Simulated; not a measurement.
Reactions of CH9AlBNSi (`BC[SiH2][NH][AlH2]`).

Calculated with an electronic-structure code (gas phase, PBE0-D4/def2-TZVP geometries, no zero-point term in ΔE). CCSD(T)/CBS adds triple-zeta CCSD(T) − MP2 to the extrapolated MP2 energy (def2 sets, frozen cores). This one scheme is used for every species. Double bonds are as drawn, so ΔE can hold a change between cis and trans. DFT in def2-TZVPP. Each species was taken in one conformer, which may not be the lowest.

```tsv
reaction	CCSD(T)/CBS(def2) (kcal/mol)
`BC[SiH2][NH][AlH2]` + `C/C=C\F` → `BC[SiH2]F` + `C/C=C\[NH][AlH2]`	-25.6
`BC[SiH2][NH][AlH2]` + `[CH3][Al]([CH3])[F]` → `F[SiH2][NH][AlH2]` + `B[CH2][Al]([CH3])[CH3]`	?
`BC[SiH2][NH][AlH2]` + `OB[SiH3]` → `BC[SiH2]BO` + `[AlH2][NH][SiH3]`	1.1
`BC[SiH2][NH][AlH2]` + `CC(O)[SiH3]` → `BOC(C)[SiH3]` + `C[SiH2][NH][AlH2]`	-31.5
`BC[SiH2][NH][AlH2]` + `NCN[SiH3]` → `NC[SiH2][NH][AlH2]` + `BCN[SiH3]`	14.5
`BC[SiH2][NH][AlH2]` + CH₃OH → `[AlH2][NH][SiH3]` + `BCOC`	25.0
`BC[SiH2][NH][AlH2]` + `C=CC` → `BC[SiH3]` + `C/C=C\[NH][AlH2]`	24.8
`BC[SiH2][NH][AlH2]` + `F[SiH2]S[SiH3]` → `BC[SiH2]S[SiH3]` + `F[SiH2][NH][AlH2]`	?
`BC[SiH2][NH][AlH2]` + `CC(=S)CF` → `BC[SiH2]CF` + `CC(=S)[NH][AlH2]`	12.2
`BC[SiH2][NH][AlH2]` + `O[SiH](O)[SiH3]` → `BO[SiH](O)[SiH3]` + `C[SiH2][NH][AlH2]`	?
```

**Question.** Fill in the missing values. (An estimate is asked.)

**Answer.** The program gave: `BC[SiH2][NH][AlH2]` + `[CH3][Al]([CH3])[F]` → `F[SiH2][NH][AlH2]` + `B[CH2][Al]([CH3])[CH3]`: +4.8 kcal/mol; `BC[SiH2][NH][AlH2]` + `F[SiH2]S[SiH3]` → `BC[SiH2]S[SiH3]` + `F[SiH2][NH][AlH2]`: -4.1 kcal/mol; `BC[SiH2][NH][AlH2]` + `O[SiH](O)[SiH3]` → `BO[SiH](O)[SiH3]` + `C[SiH2][NH][AlH2]`: -28.3 kcal/mol.

Largest T1 diagnostic: 0.017, for `CC(=S)[NH][AlH2]`.

Wall-clock times of runs on species here (6 to 15 atoms): PBE0-D4/def2-TZVPP single point (27 runs), 1.2 to 7.5 s each on 2 to 4 threads; CCSD(T)/def2-TZVPP single point (27 runs), 4.2 s to 17 min each on 2 to 4 threads, plus one NVIDIA H100 GPU for 2 of the runs. They ran on various AMD EPYC, Arm Neoverse and Intel Xeon processors (where recorded). Some hosts and some GPUs were shared, so the times are rough. The program was a development build.
